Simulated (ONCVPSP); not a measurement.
## Pu (Z = 94): excitation energies, all-electron against ONCV

* Element: Pu
* Generator: ONCVPSP 4.0.1
* Type: optimised norm-conserving Vanderbilt (ONCV)
* Functional: PBE
* Relativity: scalar-relativistic
* Frozen core: [Xe] 4f14 5d10
* Valence charge: 16
* Reference configuration: 5f6 6s2 6p6 (charge +2)
* Partial waves: 6s: rc 2.35 bohr, ncon 3, nbas 7, qcut 4.2 1/bohr, 2 projectors, debl 2.1 Ha; 6p: rc 2.55 bohr, ncon 5, nbas 8, qcut 6.7 1/bohr, 3 projectors, debl 1.1 Ha; d scattering state at 0.45 Ha: rc 2.70 bohr, ncon 4, nbas 8, qcut 3.6 1/bohr, 1 projector; 5f: rc 1.90 bohr, ncon 3, nbas 8, qcut 10.2 1/bohr, 2 projectors, debl 3.2 Ha
* Local potential: polynomial inside 1.80 bohr (lpopt 5, dvloc0 0 Ha)
* Core correction: Teter function fitted to the true core (icmod 2), fcfact 0.7

In the s channel the program set the typed energies aside and used -2.294, 0.050 Ha. In the p channel the program set the typed energies aside and used -1.313, 0.250, 1.350 Ha. In the d channel the program set the typed energies aside and used 0.050 Ha.

Energies are relative to the spin-unpolarised reference configuration 5f6 6s2 6p6; without spin polarisation the order of configurations can differ from experiment.

```
valence configuration  charge  ΔE all-electron (eV)  error AE − PS (meV)
      5f6 6s2 6p6 7s2       0               -18.049                  +25
      5f6 6s2 6p6 7s1      +1               -11.720                  +15
          5f5 6s2 6p6      +3                21.663                  +61
      5f5 6s2 6p6 7s2      +1               -10.885                 +120
```

Levels in the configuration 5f5 6s2 6p6:

| level | all-electron (eV) | pseudo (eV) |
| --- | --- | --- |
| 5f | -28.343 | -28.295 |
| 6s | -75.377 | -75.638 |
| 6p | -47.715 | -47.713 |

Note: no bound ghost flagged; GHOST(+) flagged for s at 54.1 eV, p at 230.0 eV.

Run time: the ONCVPSP run behind this took 7.3 s (wall time) on one thread (processor not recorded).
